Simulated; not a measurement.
Reactions of C2H3B (`BC#C`).

Computed with an electronic-structure code on PBE0-D4/def2-TZVP structures; ΔE is electronic, products minus reactants. CCSD(T)/CBS is the MP2 limit (def2-TZVPP, def2-QZVPP) plus CCSD(T) − MP2 in def2-TZVPP, frozen cores. This one scheme is used for every species. DFT in def2-TZVPP. Each species was taken in one conformer, which may not be the lowest.

```json
{"reaction": "`BC#C` + `C=N` → `BN=C` + acetylene", "PBE-D4 (kcal/mol)": "-18.4", "ωB97M-V (kcal/mol)": "-16.2", "ωB97X-V (kcal/mol)": "-15.4", "CCSD(T)/CBS(def2) (kcal/mol)": "-15.2"}
{"reaction": "`BC#C` + `[OH][AlH][OH]` → `B[O][AlH][OH]` + acetylene", "PBE-D4 (kcal/mol)": "-18.4", "ωB97M-V (kcal/mol)": "-21.4", "ωB97X-V (kcal/mol)": "-21.3", "CCSD(T)/CBS(def2) (kcal/mol)": "-21.1"}
{"reaction": "`BC#C` + `F[SiH2]Cl` → `C#C[SiH](F)Cl` + BH₃", "PBE-D4 (kcal/mol)": "7.9", "ωB97M-V (kcal/mol)": "5.3", "ωB97X-V (kcal/mol)": "5.2", "CCSD(T)/CBS(def2) (kcal/mol)": "4.5"}
{"reaction": "`BC#C` + `[CH3][AlH][CH3]` → `C#[C][Al]([CH3])[CH3]` + BH₃", "PBE-D4 (kcal/mol)": "1.2", "ωB97M-V (kcal/mol)": "-2.0", "ωB97X-V (kcal/mol)": "-2.2", "CCSD(T)/CBS(def2) (kcal/mol)": "-3.1"}
{"reaction": "`BC#C` + `C=N[SiH2][SiH2]O` → `C#CBN=C` + `O[SiH2][SiH3]`", "PBE-D4 (kcal/mol)": "-21.4", "ωB97M-V (kcal/mol)": "-17.7", "ωB97X-V (kcal/mol)": "-17.3", "CCSD(T)/CBS(def2) (kcal/mol)": "-17.3"}
{"reaction": "`BC#C` + `C[SiH2][SiH](F)Cl` → `C#CB[SiH2]C` + `F[SiH2]Cl`", "PBE-D4 (kcal/mol)": "3.3", "ωB97M-V (kcal/mol)": "2.5", "ωB97X-V (kcal/mol)": "2.9", "CCSD(T)/CBS(def2) (kcal/mol)": "2.3"}
{"reaction": "`BC#C` + CH₃NH₂ → `BNC` + acetylene", "PBE-D4 (kcal/mol)": "-23.8", "ωB97M-V (kcal/mol)": "-25.1", "ωB97X-V (kcal/mol)": "-24.5", "CCSD(T)/CBS(def2) (kcal/mol)": "-24.9"}
{"reaction": "`BC#C` + `CB(N)N` → `BNB(C)N` + acetylene", "PBE-D4 (kcal/mol)": "-17.0", "ωB97M-V (kcal/mol)": "-18.9", "ωB97X-V (kcal/mol)": "-18.5", "CCSD(T)/CBS(def2) (kcal/mol)": "-19.1"}
{"reaction": "`BC#C` + `B1CN1` → `BB1CN1` + acetylene", "PBE-D4 (kcal/mol)": "12.2", "ωB97M-V (kcal/mol)": "13.4", "ωB97X-V (kcal/mol)": "12.7", "CCSD(T)/CBS(def2) (kcal/mol)": "12.9"}
```

Largest T1 diagnostic: 0.016, for `BN=C`.

Wall-clock times of runs on species here (4 to 13 atoms): PBE-D4/def2-TZVPP single point (22 runs), 0.4 to 12 s each; wB97X-V/def2-TZVPP single point (22 runs), 0.85 to 9.6 s each; PBE0-D4/def2-TZVP relaxation (22 runs), 2 to 84 s each; PBE0-D4/def2-TZVP vibrational analysis (19 runs), 3.5 s to 3.9 min each. They ran on 2 to 4 threads of various AMD EPYC, Arm Neoverse and Intel Xeon processors (where recorded). Some hosts were shared, and the program was a development build.
